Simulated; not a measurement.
In(Cl)2(OH)(NH3) (Cl2H4InNO), SMILES N.[Cl][In]([OH])[Cl] (of its parts, which are bonded in the computed structure), neutral, multiplicity 1.

The structure is a stationary point at B3LYP-D3(BJ)/def2-SVP. The structure was generated by enumeration; whether it is a known compound was not checked. The def2 effective core potentials stand for the cores of In; spin–orbit coupling is left out. The values are those of a single conformer.

Two levels are set side by side: PBE/def2-SVPD and PBE0/def2-SVPD. Energy differences of separate SCF runs at the same geometry; the states with an electron removed or added have multiplicity 2 and 2. Differences are taken from unrounded values.

```
quantity                            PBE0
---------------------------------  -----
vertical ionisation energy (eV)    10.39
vertical electron affinity (eV)     0.41
vertical singlet–triplet gap (eV)   4.94
```

Problem. What does PBE give, and how far is it from PBE0? (An estimate is asked for; the answer gives what the named calculation found.)

Solution. 
```json
[
 {"quantity": "vertical ionisation energy (eV)", "PBE": "9.75", "PBE minus PBE0": "-0.64"},
 {"quantity": "vertical electron affinity (eV)", "PBE": "0.60", "PBE minus PBE0": "0.19"},
 {"quantity": "vertical singlet–triplet gap (eV)", "PBE": "4.30", "PBE minus PBE0": "-0.65"}
]
```
